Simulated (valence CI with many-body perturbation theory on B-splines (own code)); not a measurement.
Values are calculated unless marked as measured or tabulated.
# Rn81+: what the settings do

Level of theory: relativistic CI+MBPT: three valence electrons over a frozen Dirac-Fock core [He], a basis of 6 s, 6 p, 5 d, 3 f, 1 g functions for each j, with the one-electron correlation potential Σ1 (screened to all orders), the two-electron term Σ2, the three-electron term Σ3, Breit, model QED; selected single and double excitations, second order for the rest, scaled by the run's own slope (own B-spline code, finite nucleus).

The last digits are not significant, and no measured levels were compared; by estimate large intervals hold to a few tenths of a per cent, small ones and those within an open d or f shell to about a per cent.

The reference run has the lowest level (2s^2 2p1/2) J=1/2 and an ionisation energy of 26822.0 eV. Its largest variational space holds 3192 state functions.

Levels are named by their leading jj configuration (3d3/2^4 stands for four electrons in 3d with j = 3/2), which in mixed levels can hold well under half, so a name can repeat and another be missing. Letters in brackets count levels of one name in rising energy.

Reference levels: (2s 2p1/2^2) J=1/2 26.19, (2s^2 2p3/2) J=3/2 216.72, (2s 2p1/2 2p3/2) J=3/2 [a] 235.32, (2s 2p1/2 2p3/2) J=5/2 238.49, (2s 2p1/2 2p3/2) J=1/2 245.33, (2s 2p1/2 2p3/2) J=3/2 [b] 245.39, (2p1/2^2 2p3/2) J=3/2 272.26, (2s 2p3/2^2) J=5/2 453.36, (2s 2p3/2^2) J=1/2 463.30, (2s 2p3/2^2) J=3/2 463.34, (2p1/2 2p3/2^2) J=3/2 484.37, (2p1/2 2p3/2^2) J=5/2 485.97 Ry.

Problem. Rank these changes by the mean size of the shift of these levels, smallest first.
A. box radius (bohr) 0.7118 → 2.94; orbitals per symmetry with explicit Σ2 and valence Breit (the others get mean screening factors) 5 → 2
B. highest l in the core sums 6 → 7
C. logarithmic knot step 0.27 → 0.33; highest l with Σ1, explicit Σ2 and valence Breit (higher l get mean screening factors) 3 → 2

Solution. B (1.2 cm⁻¹), C (270 cm⁻¹), A (780 cm⁻¹).

Cost: 4 timed runs behind this took 3.8 to 5.2 s of wall time each, on one thread of Arm Neoverse V1. The hosts were shared with other jobs, which can slow a run.
